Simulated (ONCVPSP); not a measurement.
## Pseudopotential generation for rhodium: ONCV, PBE, scalar-relativistic.

rhodium, optimised norm-conserving Vanderbilt (ONCV), made with ONCVPSP 4.0.1 (PBE, scalar-relativistic). Core [Ar] 3d10, reference 4s2 4p6 4d8 5s1. Waves: 4s+5s: rc 1.90 bohr, ncon 4, nbas 7, qcut 7.8 1/bohr, 2 projectors; 4p: rc 0.45 bohr, ncon 3, nbas 6, qcut 17.1 1/bohr, 2 projectors, debl 3.2 Ha; 4d: rc 1.20 bohr, ncon 4, nbas 8, qcut 9.2 1/bohr, 2 projectors, debl 1.1 Ha; f scattering state at 0.38 Ha: rc 1.75 bohr, ncon 4, nbas 7, qcut 7 1/bohr, 3 projectors, debl 1 Ha. Local part: polynomial inside 0.45 bohr (lpopt 5, dvloc0 3 Ha). Core correction: none.

All-electron outer shells of the reference configuration (PBE, scalar-relativistic, ld1.x):

```json
{"shell": "3d", "level (eV)": "-300.61", "outermost node (bohr)": "–", "outermost maximum (bohr)": "0.29"}
{"shell": "4s", "level (eV)": "-82.49", "outermost node (bohr)": "0.47", "outermost maximum (bohr)": "0.88"}
{"shell": "4p", "level (eV)": "-50.42", "outermost node (bohr)": "0.47", "outermost maximum (bohr)": "0.94"}
{"shell": "4d", "level (eV)": "-5.94", "outermost node (bohr)": "0.46", "outermost maximum (bohr)": "1.14"}
{"shell": "5s", "level (eV)": "-4.30", "outermost node (bohr)": "1.19", "outermost maximum (bohr)": "2.63"}
```

(1) Does this generation succeed?

## Answers

(1) No. ONCVPSP 4.0.1 stopped with "oncvpsp: lschvkbb ERROR 2 1 100": the bound-state solver with the separable projectors failed. The 4p radius of 0.45 bohr lies inside the outermost node of the all-electron wave at 0.47 bohr.

The ONCVPSP run behind this lasted 2.7 s of wall time on one thread (processor not recorded).
